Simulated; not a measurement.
Results of a calculation; reference values are marked as such.
Species: neutral mercury. Configuration: [Xe] 4f14 5d9 6s2 6p1 (not the ground configuration).

Code: a radial shooting solver on a logarithmic mesh with Libxc functionals. Model: Dirac Kohn-Sham, PBE, spin-unpolarised, spherical densities, finite nucleus; open shells are shared between the two j in proportion to 2j + 1; Fermi nuclear charge, rms radius 5.4648 fm.

Energy parts (hartree):
| part | energy |
|---|---|
| total | -19656.9815 |
| kinetic | 22661.0793 |
| electron-nucleus | -49563.4462 |
| Hartree | 7618.7460 |
| exchange-correlation | -373.3606 |

Orbitals (lengths in bohr, moments of r in powers of bohr; r(90%) holds 90 % of the orbital's charge):
1s1/2: occ. 2; eigenvalue (hartree) -3050.252; <r^2> 0.0003810; r(90%) 0.0304
2s1/2: occ. 2; eigenvalue (hartree) -540.3676; <r^2> 0.005741; r(90%) 0.109
2p1/2: occ. 2; eigenvalue (hartree) -518.6276; <r^2> 0.004054; r(90%) 0.0950
2p3/2: occ. 4; eigenvalue (hartree) -447.0562; <r^2> 0.005240; r(90%) 0.107
3s1/2: occ. 2; eigenvalue (hartree) -128.3757; <r^2> 0.03725; r(90%) 0.265
3p1/2: occ. 2; eigenvalue (hartree) -118.5449; <r^2> 0.03392; r(90%) 0.257
3p3/2: occ. 4; eigenvalue (hartree) -102.6918; <r^2> 0.04031; r(90%) 0.279
3d3/2: occ. 4; eigenvalue (hartree) -86.35556; <r^2> 0.03086; r(90%) 0.252
3d5/2: occ. 6; eigenvalue (hartree) -82.95841; <r^2> 0.03260; r(90%) 0.258
4s1/2: occ. 2; eigenvalue (hartree) -28.38366; <r^2> 0.1800; r(90%) 0.573
4p1/2: occ. 2; eigenvalue (hartree) -24.16118; <r^2> 0.1833; r(90%) 0.583
4p3/2: occ. 4; eigenvalue (hartree) -20.33344; <r^2> 0.2154; r(90%) 0.631
4d3/2: occ. 4; eigenvalue (hartree) -13.41807; <r^2> 0.2264; r(90%) 0.660
4d5/2: occ. 6; eigenvalue (hartree) -12.70435; <r^2> 0.2377; r(90%) 0.676
5s1/2: occ. 2; eigenvalue (hartree) -4.52864; <r^2> 0.9105; r(90%) 1.29
4f5/2: occ. 6; eigenvalue (hartree) -3.80610; <r^2> 0.2770; r(90%) 0.766
4f7/2: occ. 8; eigenvalue (hartree) -3.65197; <r^2> 0.2848; r(90%) 0.777
5p1/2: occ. 2; eigenvalue (hartree) -3.13141; <r^2> 1.060; r(90%) 1.40
5p3/2: occ. 4; eigenvalue (hartree) -2.45470; <r^2> 1.280; r(90%) 1.54
5d3/2: occ. 3.6; eigenvalue (hartree) -0.56817; <r^2> 2.341; r(90%) 2.17
5d5/2: occ. 5.4; eigenvalue (hartree) -0.49622; <r^2> 2.547; r(90%) 2.27
6s1/2: occ. 2; eigenvalue (hartree) -0.33958; <r^2> 7.365; r(90%) 3.77
6p1/2: occ. 0.333333; eigenvalue (hartree) -0.11463; <r^2> 14.23; r(90%) 5.41
6p3/2: occ. 0.666667; eigenvalue (hartree) -0.07846; <r^2> 19.81; r(90%) 6.42

The highest occupied level is 6p3/2 at -2.135 eV. Summed over all electrons, <r^2> = 72.45 bohr^2, which gives a Langevin (diamagnetic) susceptibility term of -57.4 x 10^-6 cm^3/mol.

The run behind this took 0.24 s of wall time on one thread (processor not recorded).
